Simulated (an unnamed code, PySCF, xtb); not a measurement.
Energy difference R1 → P1 + P2, each structure at its B3LYP-D3(BJ)/def2-TZVP stationary point, reached from a drawn start (curvature not checked).
R1, BrH5OSi (SMILES O.[SiH3]Br) (charge 0, multiplicity 1):
```
atom    x (Å)    y (Å)    z (Å)
----  -------  -------  -------
Si    -0.0284  -0.0444   1.0201
Br     0.0765  -0.1271   3.2771
H      1.3713  -0.0236   0.5616
H     -0.7496   1.1962   0.6961
H     -0.7434  -1.2611   0.6050
O     -0.2334   0.0622  -1.7652
H      0.1193   0.8656  -2.1630
H      0.1878  -0.6678  -2.2318
```
P1: HBr (SMILES Br), charge 0, multiplicity 1.
P2, H4OSi (SMILES O[SiH3]) (charge 0, multiplicity 1):
```xyz
6

Si    -0.40014    -0.02183     0.00706
O      1.18319    -0.49616     0.04849
H     -0.49685     1.44858    -0.17319
H     -1.08852    -0.69840    -1.11481
H     -1.06271    -0.40392     1.27402
H      1.86503     0.17172    -0.04157
```

P less R. No zero-point or thermal terms; no spin–orbit coupling. One arrangement of each flexible species, with no search for the lowest. No counterpoise correction.

Frozen-core correlation throughout. In cc and def2 sets filled d and f shells under p-block atoms count as core.

Run with the unnamed code (Gaussian basis) for Hartree–Fock, density functionals and correlated methods; PySCF for the D3/D4 terms; xtb for the GFN methods. Each number belongs to the level named beside it.

```tsv
level	reaction energy (kcal/mol)
GFN1-xTB	-6.43
GFN2-xTB	0.57
PBE0/def2-TZVPPD	6.95
CAM-B3LYP-D4/def2-TZVPPD	4.46
MP2/def2-SVPD	9.55
MP2/def2-TZVPPD	6.04
CCSD/def2-TZVPPD	4.74
CCSD(T)/def2-TZVPPD	___
CCSD(T)/def2-QZVPPD	___
```

Question: What belongs in the gaps?

Answer: 
- CCSD(T)/def2-TZVPPD, reaction energy (kcal/mol): 5.43
- CCSD(T)/def2-QZVPPD, reaction energy (kcal/mol): 5.63

The unnamed code is a program for electronic structure.
